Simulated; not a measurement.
Reactions of `CC[O][GeH3]`.

Program: an electronic-structure code. Geometries: PBE0-D4/def2-TZVP. ΔE: electronic, gas phase. CCSD(T)/CBS adds triple-zeta CCSD(T) − MP2 to the extrapolated MP2 energy (def2 sets, frozen cores). This one scheme is used for every species. DFT in def2-TZVPP. No spin–orbit coupling; open shells (•) take unrestricted orbitals. Elements past krypton have def2 core potentials. For Ge, Te outer-core shells are correlated without core-valence functions, which leaves a few kJ/mol of doubt a bond. Scalar relativity is left out up to krypton. One conformer a species, not always the lowest.

```json
{"reaction": "`CC[O][GeH3]` + H₂Te → `[GeH3][O]C[TeH]` + CH₄", "CCSD(T)/CBS(def2) (kcal/mol)": "?"}
{"reaction": "`CC[O][GeH3]` → `[GeH3]`• + `CC[O]`•", "CCSD(T)/CBS(def2) (kcal/mol)": "96.6"}
{"reaction": "`CC[O][GeH3]` + `CC(=O)O` → `COC(C)=O` + `C[O][GeH3]`", "CCSD(T)/CBS(def2) (kcal/mol)": "13.7"}
{"reaction": "`CC[O][GeH3]` + `N#CO` → `CCOC#N` + `[OH][GeH3]`", "CCSD(T)/CBS(def2) (kcal/mol)": "-4.3"}
{"reaction": "`CC[O][GeH3]` + `NCS` → `NC[S][GeH3]` + `CCO`", "CCSD(T)/CBS(def2) (kcal/mol)": "-7.7"}
```

Task: Fill in the missing values. (Best estimate.)

Result: The calculation gave: `CC[O][GeH3]` + H₂Te → `[GeH3][O]C[TeH]` + CH₄: -0.7 kcal/mol.

Largest T1 diagnostic: 0.018, for `CC[O]`•.

Wall-clock times of runs on species here (3 to 12 atoms): PBE0-D4/def2-TZVPP single point (15 runs), 0.25 to 12 s each; PBE0-D4/def2-TZVP vibrational analysis (14 runs), 1.5 s to 2.9 min each. They ran on 2 to 4 threads of various AMD EPYC, Arm Neoverse and Intel Xeon processors (where recorded). Some hosts were shared with other jobs. The program was a development build.
